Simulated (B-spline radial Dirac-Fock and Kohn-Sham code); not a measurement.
## Scattering functions of Lr¹⁰¹⁺

System: lawrencium as Lr¹⁰¹⁺ in the configuration 1s2.

These are calculated numbers from a B-spline atomic structure program; the model is Dirac-Fock densities. f₀ is the Fourier transform of the spherical electron density, S the Waller-Hartree incoherent function, and s = sin θ/λ. The electron scattering factor follows from the Mott-Bethe formula f_e = 0.023934 Å⁻¹·(Z − f₀)/s².

```csv
s (Å⁻¹),f₀,S,f_e (Å)
0,2.000,0.000,–
0.05,2.000,0.000,966.934
0.1,2.000,0.000,241.733
0.15,2.000,0.000,107.437
0.2,2.000,0.000,60.433
0.25,2.000,0.000,38.677
0.3,2.000,0.000,26.859
0.35,2.000,0.001,19.733
0.4,2.000,0.001,15.108
0.45,1.999,0.001,11.938
0.5,1.999,0.001,9.669
0.6,1.999,0.002,6.715
0.7,1.999,0.003,4.933
0.8,1.998,0.003,3.777
0.9,1.998,0.004,2.984
1,1.997,0.005,2.417
1.1,1.997,0.007,1.998
1.2,1.996,0.008,1.679
1.4,1.995,0.011,1.233
1.6,1.993,0.014,0.944
1.8,1.991,0.018,0.746
2,1.989,0.022,0.604
2.5,1.983,0.034,0.387
3,1.976,0.048,0.269
3.5,1.967,0.065,0.197
4,1.957,0.085,0.151
5,1.934,0.130,0.097
6,1.906,0.183,0.067
```

f₀ starts at the number of electrons, 2. The sum of ⟨r²⟩ over the electrons is 0.0003697 bohr². For an ion f_e diverges as s goes to zero, because of the net charge.
